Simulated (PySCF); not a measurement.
**¹⁵N chemical shifts**

Calculated, not measured (PySCF 2.14.0 with density-fitted response routines): σ from GIAO-PBE0/pcSseg-1, GFN2-xTB geometry. No solvent, non-relativistic, one conformer, one averaged value for each set of equivalent atoms.

Shieldings were converted by a linear fit to measured shifts: ¹⁵N: δ = -148.07 − 0.921σ (rms 6.3 ppm, 71 shifts vs CH3NO2, solution or neat liquid). A few per cent of atoms miss by over 2 rms, more outside the fitted compound classes.

**Question.** Give the ¹⁵N shifts of `C#Cc1cnsc1C`, `O=CN1CCC[SiH2]1`.

**Answer.** 
```tsv
compound	environment	δ (ppm)
C#Cc1cnsc1C	pyridine-type nitrogen of an azole	-81.1
O=CN1CCC[SiH2]1	amide-type nitrogen	-268.4
```

**Question.** Order these by ¹⁵N shift, lowest first.
A. C=C[SiH2]NC(C)=O
B. C=C[Si@@H](N[SiH3])C1(F)CC1
C. CSc1ccnc(Cl)c1F
D. Cn1ccc(CC(F)(F)F)c1
E. C=C(C)/C=C\N([SiH3])[SiH2]F

**Answer.** B (-396.9 ppm, nitrogen bonded to 2 Si, H), E (-331.6 ppm, enamine nitrogen), A (-287.4 ppm, amide-type nitrogen), D (-233.6 ppm, pyrrole-type ring nitrogen), C (-81.6 ppm, pyridine-type ring nitrogen).

Cost: 7 timed runs behind this (PBE0/pcSseg-1 NMR shielding; inputs of 13 to 21 atoms) took 20 s to 2.5 min of wall time each (median 43 s), on one thread of various AMD EPYC, Arm Neoverse and Intel Xeon processors (where recorded). Some hosts were shared with other jobs.
